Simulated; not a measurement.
Consider the ligand exchange at a B–C bond: `FB(Cl)C[SiH3]` + `OC(F)(F)F` → `FB(Cl)OC(F)(F)F` + `C[SiH3]`.

Computed with an electronic-structure code on PBE0-D4/def2-TZVP structures; ΔE is electronic, products minus reactants. CBS: MP2 limit from def2 TZ/QZ plus the TZ coupled-cluster correction, frozen cores. This one scheme is used for every species. DFT in def2-TZVPP. B3LYP here is the variant with VWN-RPA as its local correlation; programs differ in this. Each species was taken in one conformer, which may not be the lowest.

```json
{"level": "ωB97M-V", "ΔE (kcal/mol)": "-19.1"}
{"level": "B2PLYP", "ΔE (kcal/mol)": "-19.9"}
{"level": "B3LYP", "ΔE (kcal/mol)": "-20.2"}
{"level": "MP2/def2-TZVPP", "ΔE (kcal/mol)": "-18.6"}
{"level": "CCSD/def2-TZVPP", "ΔE (kcal/mol)": "-19.7"}
{"level": "HF/def2-QZVPP", "ΔE (kcal/mol)": "-22.7"}
{"level": "SCS-MP2/def2-QZVPP", "ΔE (kcal/mol)": "-19.2"}
{"level": "CCSD/CBS(def2)", "ΔE (kcal/mol)": "-19.1"}
```

(1) What does CCSD(T)/CBS give? (Estimate.)

Largest T1 diagnostic among the species: 0.012.

Results:

(1) The calculation gave: -18.7 kcal/mol. The listed levels differ from it by -0.4, -1.2, -1.5, 0.1, -1.0, -4.0, -0.5, -0.4 kcal/mol.

In def2-TZVPP, CCSD(T) changes the Hartree–Fock value by +3.2 kcal/mol (the triples alone add +0.4 kcal/mol) and MP2 changes it by +3.9 kcal/mol.

CCSD(T)/CBS has its own doubt, a few kJ/mol and more with outer-core shells, so smaller differences from it don't rank the levels.

Wall-clock times of runs on species here (6 to 10 atoms): PBE0-D4/def2-TZVPP single point (4 runs), 0.7 to 4.9 s each on 2 to 4 threads; PBE0-D4/def2-TZVP vibrational analysis (3 runs), 18 s to 1.8 min each on 2 to 4 threads, plus one NVIDIA H100 GPU for one of the runs. They ran on various AMD EPYC and Arm Neoverse processors (where recorded). Some hosts and some GPUs were shared, so the times are rough. The program was a development build.
